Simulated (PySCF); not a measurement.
Deuteron quadrupole couplings in `C#CC1=CC(=C)C(=O)C1`

Compound: C8H6O.
Geometry (GFN2-xTB, Å), atoms numbered from 1 in this order:
```xyz
15
C8H6O angstrom
C      3.478    0.666   -0.057
C      2.299    0.429   -0.038
C      0.931    0.119   -0.010
C     -0.096    0.980   -0.144
C     -1.363    0.290   -0.057
C     -2.600    0.790   -0.142
C     -1.066   -1.155    0.155
O     -1.864   -2.048    0.279
C      0.448   -1.291    0.186
H      4.503    0.888   -0.076
H     -0.008    2.041   -0.296
H     -3.452    0.139   -0.057
H     -2.786    1.840   -0.296
H      0.780   -1.718    1.135
H      0.791   -1.962   -0.606
```

Level: B3LYP/pcJ-1 (PySCF, non-relativistic); Q(2H) = 0.00286 b; rigid geometry, the same for H and D, with no vibrational averaging.

Task: Rank these positions by the coupling χzz of a deuteron there, largest first.
A. H15 (methylene hydrogen)
B. H10 (alkyne hydrogen)
C. H13 (vinylic hydrogen)

Result: B (257 kHz), C (218 kHz), A (196 kHz).

Task: Tabulate Vzz, the asymmetry η and χzz = 234.96 MHz × Q × Vzz for every hydrogen position.

Result: 
| atom | bonded to | bond length (Å) | Vzz (au) | η | χzz (kHz) |
| --- | --- | --- | --- | --- | --- |
| H10 | C1 | 1.049 | 0.3824 | 0.00 | 257 |
| H11 | C4 | 1.076 | 0.3242 | 0.06 | 218 |
| H12 | C6 | 1.077 | 0.3196 | 0.04 | 215 |
| H13 | C6 | 1.077 | 0.3239 | 0.04 | 218 |
| H14 | C9 | 1.093 | 0.2916 | 0.02 | 196 |
| H15 | C9 | 1.093 | 0.2914 | 0.02 | 196 |

Geometry: GFN2-xTB; no solvent, vibrations or thermal averaging. GFN2-xTB bond lengths can be off by several hundredths of an ångström, more for odd bonds, and the gradients follow them. With a basis this small, the couplings can be 20 % off.

Run time: the B3LYP/pcJ-1 indirect spin-spin coupling run behind this (15 atoms in its input) took 91 s (wall time) on one thread (processor not recorded).
